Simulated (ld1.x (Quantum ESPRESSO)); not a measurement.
Scattering properties, RRKJ potential for americium (Am)

ld1.x (Quantum ESPRESSO) 7.5 input, shortened:

```
&input
   title='Am', zed=95., rel=1, dft='PBE', iswitch=3,
   config='[Rn] 5f6 6d1 7s2 7p0'
 /
 &inputp
   pseudotype=2, tm=.false., rho0=0.02, lloc=1,
   nlcc=.false.
 /
3
6S  1  0   2.00   0.00  2.10  2.10  0.0
6D  3  2   1.00   0.00  4.12  4.12  0.0
6P  2  1   6.00   0.00  2.70  2.70  0.0
 &test
   configts(1)='6s2 6p6 6d1 7s2 7p0'
 /
```

Occupied shells without a wave of their own: 7s. They enter only through the test configuration that unscreens the potential.

The phase is arctan(r·u′/u) with u = r·R(r), unwrapped; energies in Ry, scanned from -6 to 5 Ry. A pole is an energy at which the radial function vanishes at the test radius. The pseudo phase is shifted by a multiple of π to meet the all-electron one at the reference energy, and phase errors are pseudo minus all-electron; the curves can meet again beyond the range given. Levels narrower than the energy grid can be missing from the lists of poles.

Question: For each channel, where are the poles, and over which energies does the pseudopotential scatter like the atom?

Answer:

```json
{"channel": "s", "radius (bohr)": "4.44", "reference energy (Ry)": "-3.97", "poles, all-electron": "0.12, 3.09", "poles, pseudo": "-0.58, 0.96, 3.99", "unbroken range about the reference energy with phases within 0.05 rad": "below -1.0", "phase error 1 Ry above the reference energy (rad)": "+0.000"}
{"channel": "p", "radius (bohr)": "4.44", "reference energy (Ry)": "-1.86", "poles, all-electron": "-1.85, 0.90, 4.23", "poles, pseudo": "-1.88, 0.73, 3.51", "unbroken range about the reference energy with phases within 0.05 rad": "not even at the reference energy", "phase error 1 Ry above the reference energy (rad)": "-0.001"}
{"channel": "d", "radius (bohr)": "4.44", "reference energy (Ry)": "-0.15", "poles, all-electron": "0.03, 2.23", "poles, pseudo": "0.01, 2.41", "unbroken range about the reference energy with phases within 0.05 rad": "not even at the reference energy", "phase error 1 Ry above the reference energy (rad)": "+0.138"}
```

An occupied level of the Bessel-basis test differs from the generator's by 0.61 Ry, so cutoffs and ghosts were not judged. The potential misses its own reference levels by up to 4.7 eV, so it is not fit for use.

Phases in the p channel:

```json
{"E (Ry)": "-6.00", "all-electron": "1.476", "pseudo": "1.476"}
{"E (Ry)": "-5.48", "all-electron": "1.472", "pseudo": "1.472"}
{"E (Ry)": "-4.96", "all-electron": "1.466", "pseudo": "1.466"}
{"E (Ry)": "-4.44", "all-electron": "1.460", "pseudo": "1.460"}
{"E (Ry)": "-3.92", "all-electron": "1.452", "pseudo": "1.452"}
{"E (Ry)": "-3.40", "all-electron": "1.442", "pseudo": "1.442"}
{"E (Ry)": "-2.88", "all-electron": "1.429", "pseudo": "1.430"}
{"E (Ry)": "-2.36", "all-electron": "1.411", "pseudo": "1.411"}
{"E (Ry)": "-1.84", "all-electron": "-1.677", "pseudo": "-1.721"}
{"E (Ry)": "-1.32", "all-electron": "-1.787", "pseudo": "-1.787"}
{"E (Ry)": "-0.80", "all-electron": "-1.873", "pseudo": "-1.875"}
{"E (Ry)": "-0.28", "all-electron": "-2.205", "pseudo": "-2.249"}
{"E (Ry)": "0.24", "all-electron": "-4.277", "pseudo": "-4.393"}
{"E (Ry)": "0.76", "all-electron": "-4.671", "pseudo": "-4.721"}
{"E (Ry)": "1.28", "all-electron": "-4.798", "pseudo": "-4.873"}
{"E (Ry)": "1.80", "all-electron": "-4.951", "pseudo": "-5.332"}
{"E (Ry)": "2.32", "all-electron": "-5.895", "pseudo": "-7.506"}
{"E (Ry)": "2.84", "all-electron": "-7.578", "pseudo": "-7.756"}
{"E (Ry)": "3.36", "all-electron": "-7.756", "pseudo": "-7.837"}
{"E (Ry)": "3.88", "all-electron": "-7.823", "pseudo": "-7.892"}
{"E (Ry)": "4.40", "all-electron": "-7.868", "pseudo": "-7.959"}
{"E (Ry)": "4.92", "all-electron": "-7.910", "pseudo": "-8.121"}
```

Cost: the calculation behind this took 3.4 s (wall time) on one thread (processor not recorded).
